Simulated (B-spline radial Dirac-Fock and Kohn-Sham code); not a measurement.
**Th⁸⁴⁺: scattering cross sections and density moments**

System: the Th⁸⁴⁺ ion, configuration [He] 2s2 2p2.

These are calculated numbers from a radial atomic solver; the model is Dirac-Fock orbitals of the configuration average with a finite nucleus.

- Sum of ⟨r⟩: 0.2456 bohr
- Sum of ⟨r²⟩: 0.01495 bohr²
- Sum of ⟨1/r⟩: 348.46 per bohr
- Langevin diamagnetic susceptibility: -0.0118 × 10⁻⁶ cm³/mol
- Lamb shielding (α²/3)Σ⟨1/r⟩: 6185 ppm

Coherent scattering is the Thomson cross section weighted by f₀², without anomalous dispersion; incoherent scattering is Klein-Nishina weighted by S. The Lamb formula is the non-relativistic shielding expression. Electron correlation is left out. A dash stands where the photon energy is too low for the impulse approximation behind that column.

```
hν (keV)  coherent (b)  incoherent (b)  incoherent per electron (b)
       1         23.95               –                            –
       2         23.94               –                            –
      10         23.67               –                            –
 17.4793         23.10               –                            –
      20         22.85               –                            –
      30         21.60               –                            –
     200         4.652           1.494                        0.249
    1000        0.3630           1.166                        0.194
```

Incoherent scattering overtakes coherent scattering between 200 and 1000 keV.
